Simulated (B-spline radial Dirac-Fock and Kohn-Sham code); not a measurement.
# Binding energies of Tm³⁺

System: the Tm³⁺ ion, [Xe] 4f12, inside a Watson sphere of charge -3 and radius 2 Å (a model of the Madelung potential; inside it an electron's potential energy is raised by 21.6 eV); nuclear rms radius 5.2256 fm (A = 169).

Level of theory: relaxed Dirac-Fock hole states (ΔSCF) with Breit and QED corrections and a finite nucleus; a radial atomic solver. The model has no electron correlation. Energies are counted from the vacuum level.

All terms are in eV, carry their sign (relaxation lowers the binding energy) and add up to the binding energy; ⟨r⟩ is the mean radius of the orbital in the initial state.

```csv
subshell,−ε (Koopmans),relaxation,Breit,QED,binding energy,⟨r⟩ (bohr)
1s,59761.0,-82.99,-181.86,-94.72,59401.5,0.020
2s,10219.4,-48.92,-19.68,-13.37,10137.5,0.084
2p1/2,9718.1,-53.13,-32.63,0.26,9632.6,0.070
2p3/2,8735.6,-50.59,-20.29,-1.14,8663.6,0.078
3s,2362.3,-27.23,-3.45,-3.04,2328.6,0.220
3p1/2,2142.2,-28.09,-5.94,-0.01,2108.2,0.210
3p3/2,1931.1,-26.81,-3.40,-0.28,1900.6,0.224
3d3/2,1560.8,-29.18,-2.48,0.24,1529.4,0.197
3d5/2,1515.2,-28.71,-1.53,0.11,1485.1,0.202
4s,503.0,-10.81,-0.69,-0.71,490.8,0.498
4p1/2,413.1,-10.52,-1.19,0.01,401.3,0.507
4p3/2,364.9,-9.58,-0.60,-0.05,354.6,0.537
4d3/2,216.2,-8.95,-0.31,0.05,207.0,0.565
4d5/2,207.3,-8.63,-0.12,0.03,198.5,0.576
4f,26.16,-6.37,0.12,0.03,19.94,0.734
5s,73.95,-1.29,-0.10,-0.11,72.45,1.229
5p1/2,46.03,-1.09,-0.14,0.01,44.81,1.360
5p3/2,39.44,-0.88,-0.06,0.00,38.50,1.453
```

For the deepest level, K (1s), the Breit terms make up -0.306 % of the binding energy, QED -0.159 % and orbital relaxation -0.140 %.

Spin-orbit splittings: 2p 969.0 eV, 3p 207.6 eV, 3d 44.32 eV, 4p 46.70 eV, 4d 8.48 eV, 5p 6.31 eV.

Values without a named source are computed, but for edge energies of neutral atoms, which are taken from tables.
